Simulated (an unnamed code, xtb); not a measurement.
One start, two levels: Cl3Si (intended: SMILES Cl[Si](Cl)Cl), every atom displaced at random, sigma 0.10 A.

```xyz
4

Cl     0.3546     1.0955    -1.3883
Si     0.2677     0.2452     0.3149
Cl     1.1459    -1.1565     0.3041
Cl    -1.7683    -0.1842     0.7694
```
Charge 0, spin multiplicity 2.

With GFN2-xTB in xtb 6.7.1 the first stationary point (minimum) lies 274.7 kJ/mol below the start; the intended bonds are there; point group C3v.

What does PBE0/def2-TZVP, unrestricted in the unnamed code give from the same start?

The same connectivity: the first stationary point (minimum) lies 281.2 kJ/mol below the start; the intended bonds are there; point group C3v.
Bond lengths (Å): Cl1–Si2 2.043, Si2–Cl3 2.043, Si2–Cl4 2.043; angles (°): Cl1–Si2–Cl3 109.5, Cl1–Si2–Cl4 109.5, Cl3–Si2–Cl4 109.5. GFN2-xTB: This xTB method has no spin polarisation; the multiplicity only sets the occupations.
PBE0: <S²> = 0.75. Bonds are judged by distance (1.2 times the sum of covalent radii, 1.32 for bridging hydrogen, 1.5 where pieces are held stiffly; atoms across a flat four-ring of two O, N, S or halogen bridges, and doubly bridged s-block atoms, are not joined).
